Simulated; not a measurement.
Harmonic frequencies (cm⁻¹) at PBE0-D4/def2-TZVP from the program: 182, 184, 308, 519, 522, 558, 660, 701, 714, 760, 892, 926, 932, 1574, 1577, 2104, 2113, 3565, 3566, 3663, 3664.

Each molecule was computed in one conformer, which needn't be the lowest.

Which molecule is it?
A. `C[Se][GeH2][F]`
B. `C[NH][GeH2][F]`
C. `[NH2][GeH2][NH2]`
D. `[SiH3][GeH2][Cl]`

C.

Wall times of runs on species here: PBE0-D4/def2-TZVP vibrational analysis (4 runs), 41 s to 3.4 min each. They ran on 2 to 4 threads of Arm Neoverse V1 or Intel Xeon Platinum 8581C (where recorded). Some shared hosts; development build.
